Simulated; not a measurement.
A nudged elastic band was laid between two geometries of AlAsH₄N (7 atoms, charge -1, multiplicity 1).

Level of theory: RKS PBE-D4/def2-TZVP.

```json
{
  "movable images": "7",
  "climbing image": "yes",
  "spring": "5.0 eV/Å²",
  "optimiser": "quadratic models (default)",
  "start path": "through a guess of the saddle point",
  "force threshold": "0.03 eV/Å",
  "iteration limit": "60",
  "end points": "relaxed"
}
```

First end point:

```xyz
7
Properties=species:S:1:pos:R:3
N -1.958 -0.662 -0.649
Al -0.446 0.189 -0.469
As 1.034 -0.710 1.368
H -2.570 -0.303 -1.397
H 0.245 1.468 -1.241
H 1.390 0.698 1.900
H 2.305 -0.680 0.488
```

Last end point:

```xyz
7
Properties=species:S:1:pos:R:3
N -1.632 -0.829 -0.763
Al -0.364 0.353 -0.564
As 1.780 -0.366 0.551
H -2.448 -0.482 -1.289
H -0.145 1.914 -1.043
H 1.724 0.762 1.603
H 1.085 -1.351 1.506
```

Q: What changes between the two ends?

A: No bond is made or broken. The height of As3 over the plane of its neighbours goes from -0.97 to 0.95 Å.

Q: What energy profile does the band end with?

A: It converged. The highest image is number 3 of 0 to 8, 0.66 eV above the first end and 0.67 eV above the last; the last end lies 0.01 eV below the first. A vibrational analysis at the climbing image gives one clearly imaginary mode, 494i cm⁻¹: a first-order saddle point. Limits of this set-up: an anion without diffuse functions.

```csv
image,path coordinate (Å),energy (eV),height of As3 over the plane of its neighbours (Å)
0,0.00,0.00,-0.97
1,1.61,0.00,-0.96
2,3.23,0.00,-0.98
3,4.84,0.66,0.00
4,5.15,0.46,0.36
5,5.47,0.16,0.67
6,5.78,0.02,0.86
7,6.10,-0.01,0.94
8,6.41,-0.01,0.95
```

Q: What is the geometry of the highest image?

A: 
```xyz
7
Properties=species:S:1:pos:R:3
N -1.711 -0.872 -1.070
Al -0.622 0.375 -0.541
As 1.212 -0.212 0.940
H -2.452 -0.521 -1.694
H -0.338 1.977 -0.684
H 2.235 0.763 1.481
H 1.676 -1.509 1.568
```

Q: What are the harmonic wavenumbers there?

A: 494i, 136, 193, 285, 333, 366, 425, 545, 634, 872, 928, 1692, 2196, 2221, 3366 cm⁻¹.

Run time: 3.5 min on 2 threads of Intel(R) Xeon(R) 6975P-C (Granite Rapids) (shared host), peak memory 0.2 GiB.
